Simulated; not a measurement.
`B[SiH](Cl)O[SiH3]` + HCl → `[SiH3]O[SiH](Cl)Cl` + BH₃ at 400 K and 1 bar (cleavage of the Si–B bond).

Calculated with an electronic-structure code (gas phase, PBE0-D4/def2-TZVP geometries, no zero-point term in ΔE). CCSD(T)/CBS is the MP2 limit (def2-TZVPP, def2-QZVPP) plus CCSD(T) − MP2 in def2-TZVPP, frozen cores. This one scheme is used for every species. One conformer a species, not always the lowest.

| species | CCSD(T)/CBS energy (Eh) | H − E (kJ/mol) | S (J/(mol·K)) |
| --- | --- | --- | --- |
| `B[SiH](Cl)O[SiH3]` | -1141.61292 | 199.7 | 446.1 |
| HCl | -460.38127 | 29.6 | 195.4 |
| `[SiH3]O[SiH](Cl)Cl` | -1575.48976 | 147.9 | 431.5 |
| BH₃ | -26.55200 | 82.6 | 199.4 |

H − E and S are ideal-gas, rigid-rotor, harmonic terms from PBE0-D4/def2-TZVP, for one conformer and one mirror image of each species. 1 Eh = 2625.50 kJ/mol, R = 8.31446 J/(mol·K).

By hand: ΔE, ΔH, ΔS and ΔG.

ΔE = (-1575.48976) + (-26.55200) − (-1141.61292) − (-460.38127) = -0.04757 Eh = -124.9 kJ/mol. Δ(H − E) = 147.9 + 82.6 − 199.7 − 29.6 = 1.2, so ΔH = -123.7 kJ/mol. ΔS = 431.5 + 199.4 − 446.1 − 195.4 = -10.6 J/(mol·K). ΔG = -123.7 − 400 × (-10.6)/1000 = -119.5 kJ/mol.

By hand: the equilibrium constant, and the temperature at which ΔG would vanish if ΔH and ΔS stayed fixed.

log₁₀ K = −ΔG/(RT ln 10) = 15.6. ΔG = 0 at ΔH/ΔS = 11670 K, far beyond where these terms or the molecules hold.

The number of gas molecules stays the same, so ΔS is small and ΔH decides. A doubt of 5 kJ/mol in ΔE shifts log₁₀ K by 0.7 here. Other conformers and mirror images would add mixing entropy, several J/(mol·K) or more a flexible species. Modes under 60 cm⁻¹, often nearly free rotors, make the harmonic entropy too high. These are equilibria of isolated gas molecules and say nothing of rates. Largest T1 diagnostic: 0.011 (customary marks: 0.02 for closed shells, 0.045 for open ones).

Wall times of runs on species here (2 to 11 atoms): PBE0-D4/def2-TZVPP single point (4 runs), 0.2 to 3.7 s each on 2 to 4 threads; PBE0-D4/def2-TZVP relaxation (4 runs), 0.65 s to 2.1 min each on 2 to 4 threads; MP2/def2-QZVPP single point (2 runs), 15 to 23 s each on 4 threads; PBE0-D4/def2-TZVP vibrational analysis (4 runs), 1.5 s to 2.5 min each on 2 to 4 threads. The processor was Arm Neoverse V2 (where recorded). Some hosts were shared, so the times are rough. The program was a development build.
